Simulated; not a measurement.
Reactions of `C=[CH][Al]([CH3])[OH]`.

Gas-phase electronic energies from the program, PBE0-D4/def2-TZVP geometries. CBS: MP2 limit from def2 TZ/QZ plus the TZ coupled-cluster correction, frozen cores. This one scheme is used for every species. DFT in def2-TZVPP. No spin–orbit coupling; open shells (•) take unrestricted orbitals. def2 core potentials past Kr. For W outer-core shells are correlated without core-valence functions, which leaves a few kJ/mol of doubt a bond. Each species was taken in one conformer, which may not be the lowest.

```csv
reaction,MP2/CBS(def2) (kJ/mol),ωB97M-V (kJ/mol),CCSD/CBS(def2) (kJ/mol),PBE-D4 (kJ/mol),CCSD(T)/CBS(def2) (kJ/mol)
`C=[CH][Al]([CH3])[OH]` → `O[C]1([AlH2])CC1`,309,297,311,282,311
`C=[CH][Al]([CH3])[OH]` → `[CH2]` (triplet) + `C=[CH][AlH][OH]`,497,485,470,489,482
`C=[CH][Al]([CH3])[OH]` + H₂O → `[CH3][Al]([OH])[OH]` + `C=C`,-132,-132,-133,-124,-130
`C=[CH][Al]([CH3])[OH]` → `C=[CH][Al][CH3]`• + `[OH]`•,603,570,561,548,570
`C=[CH][Al]([CH3])[OH]` + `CN[SiH3]` → `C=CN(C)[SiH3]` + `[CH3][AlH][OH]`,26,27,32,17,30
`C=[CH][Al]([CH3])[OH]` + SiH₄ → `C=[CH][Al]([CH3])[SiH3]` + H₂O,145,144,139,119,136
`C=[CH][Al]([CH3])[OH]` + `[CH3][W](=[NH])(=[NH])[NH2]` → `C=[CH][Al]([CH3])[CH3]` + `[NH]=[W](=[NH])([NH2])[OH]`,56,45,53,37,52
`C=[CH][Al]([CH3])[OH]` + `OC1=C(F)C1` → `COC1=C(F)C1` + `C=[CH][AlH][OH]`,96,90,90,90,91
`C=[CH][Al]([CH3])[OH]` + H₂O → `C=[CH][Al]([OH])[OH]` + CH₄,-143,-141,-142,-134,-140
`C=[CH][Al]([CH3])[OH]` + H₂ → `[CH3][AlH][OH]` + `C=C`,-4,-12,-15,-8,-10
```

Largest T1 diagnostic: 0.020, for `[NH]=[W](=[NH])([NH2])[OH]`.

Wall times of runs on species here (2 to 14 atoms): PBE-D4/def2-TZVPP single point (22 runs), 0.1 to 11 s each; B97M-V/def2-TZVPP single point (18 runs), 0.15 to 24 s each; PBE0-D4/def2-TZVP relaxation (22 runs), 0.15 s to 2.2 min each; PBE0-D4/def2-TZVP vibrational analysis (18 runs), 0.15 s to 6.6 min each. They ran on 2 to 4 threads of various AMD EPYC, Arm Neoverse and Intel Xeon processors (where recorded). Some hosts were shared, so the times are rough. The program was a development build.
